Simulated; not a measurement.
One reagent, a row of partners

Four-centre ligand exchange: CH₅FSi ([CH3][SiH2][F]) meets different reagents, and the same bond of it breaks. Each row is one chosen step, not always the lowest open to these reactants.

Gas-phase electronic energies, without zero-point energy, by CCSD(T) at an estimated basis limit (MP2 extrapolated from triple and quadruple zeta, plus CCSD(T) − MP2 in triple zeta); the program, def2-TZVPP and QZVPP, frozen cores, on PBE0-D4/def2-TZVP structures. Extrapolation: Hartree–Fock as exp(−7.88 √X), correlation as X^−2.97. All energies, in kJ/mol, count from the separated reactants, without counterpoise correction; the start and end structures are the complexes reached by relaxing down from the saddle, and deeper ones may exist. Brackets give SMILES, or, where every atom is bracketed, only which atoms are joined. Steps whose reference was doubtful or whose search ended elsewhere are left out.

| reactants | products | broken | formed | start structure | saddle | end structure | saddle by PBE0-D4/TZ |
| --- | --- | --- | --- | --- | --- | --- | --- |
| CH₅FSi ([CH3][SiH2][F]) + NH₃ | CH₇NSi ([CH3][SiH2][NH2]) + HF | F–Si, H–N | F–H, N–Si | -13.9 | 129.8 | 48.1 | 110.9 |
| CH₅FSi ([CH3][SiH2][F]) + H₂S | CH₆SSi ([CH3][SiH2][SH]) + HF | F–Si, H–S | F–H, S–Si | -10.4 | 187.3 | 51.9 | 158.3 |
| CH₅FSi ([CH3][SiH2][F]) + H₂ | CH₆Si ([CH3][SiH3]) + HF | F–Si, H–H | F–H, H–Si | -2.4 | ? | 107.3 | 226.3 |

**Question.** What is the height of the saddle for CH₅FSi ([CH3][SiH2][F]) + H₂? (Judge from chemistry; the value comes from the calculation.)

**Answer.** The calculation gives: 252.7 kJ/mol relative to the separated reactants, the highest of the series; above its start structure the barrier is 252.7 − (-2.4) ≈ 255.1 kJ/mol.

**Question.** How do the PBE0-D4 saddles lie against the coupled-cluster estimate?

**Answer.** All lower, by 19.0 to 29.0 kJ/mol.

The T1 diagnostic stays at or below 0.013.

For scale, one of the runs: CCSD(T)/def2-TZVPP, 247 basis functions, launched by `dft run in.yaml --threads 4 --pin off --events-out ev --progress --plain --max-ram 9574MiB`. Hardware: 4 CPU threads of an AMD EPYC, shared host. Wall time 3.7 min; peak host memory 5.2 GiB.
